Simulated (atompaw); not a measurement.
iodine (I) PAW (atompaw): all-electron and pseudo phase curves

atompaw 4.2.0.5 input, output lines left out:

```
I 53
LDA-PW scalarrelativistic loggrid 1500 logderivrange -3 5 201
5 5 4 0 0 0
5 0 1.75
5 1 5.25
0 0 0
c
c
c
c
v
c
c
c
v
c
c
2
2.20 1.60 2.05 2.10
y
-0.1
n
y
0.25
n
y
0.25
y
2.3
n
custom polynom2 7 10 vanderbiltortho besselshape
3 0 vpsmatchnc
2.20
1.35
2.20
2.20
2.20
1.65
```

The phase is arctan(r·u′/u) with u = r·R(r), unwrapped; energies in Ry, scanned from -3 to 5 Ry. A pole is an energy at which the radial function vanishes at the test radius. The pseudo phase is shifted by a multiple of π to meet the all-electron one at the reference energy, and phase errors are pseudo minus all-electron; the curves can meet again beyond the range given. Levels narrower than the energy grid can be missing from the lists of poles.

| channel | radius (bohr) | reference energy (Ry) | poles, all-electron | poles, pseudo | unbroken range about the reference energy with phases within 0.05 rad | phase error 1 Ry above the reference energy (rad) |
| --- | --- | --- | --- | --- | --- | --- |
| s | 2.21 | -1.31 | 0.60 | 0.60 | below 4.2 | -0.000 |
| p | 2.21 | -0.54 | 2.28 | 2.28 | the whole range | +0.000 |
| d | 2.21 | 0.25 | none | 4.98 | the whole range | -0.006 |

Note: ghost states, extra bound levels that the all-electron valence spectrum of the same l lacks: p at -205.8 eV, s at -79.0 eV. A true bound ghost makes a file unfit for plane-wave use.

Phases in the s channel:

```tsv
E (Ry)	all-electron	pseudo
-3.00	1.080	1.080
-2.76	1.005	1.005
-2.52	0.894	0.894
-2.28	0.721	0.721
-2.04	0.434	0.433
-1.80	-0.015	-0.015
-1.56	-0.522	-0.522
-1.32	-0.896	-0.896
-1.08	-1.123	-1.123
-0.84	-1.264	-1.264
-0.60	-1.357	-1.357
-0.36	-1.423	-1.423
-0.12	-1.473	-1.473
0.12	-1.512	-1.512
0.36	-1.544	-1.544
0.60	-1.571	-1.571
0.84	-1.594	-1.594
1.08	-1.615	-1.615
1.32	-1.634	-1.635
1.56	-1.653	-1.653
1.80	-1.670	-1.671
2.04	-1.688	-1.689
2.28	-1.705	-1.707
2.52	-1.723	-1.726
2.76	-1.742	-1.746
3.00	-1.762	-1.768
3.24	-1.784	-1.793
3.48	-1.809	-1.822
3.72	-1.838	-1.858
3.96	-1.871	-1.903
4.20	-1.911	-1.964
4.44	-1.959	-2.051
4.68	-2.022	-2.192
4.92	-2.103	-2.448
```

Cost: the atompaw run behind this took 2.2 s of wall time on one thread (processor not recorded).
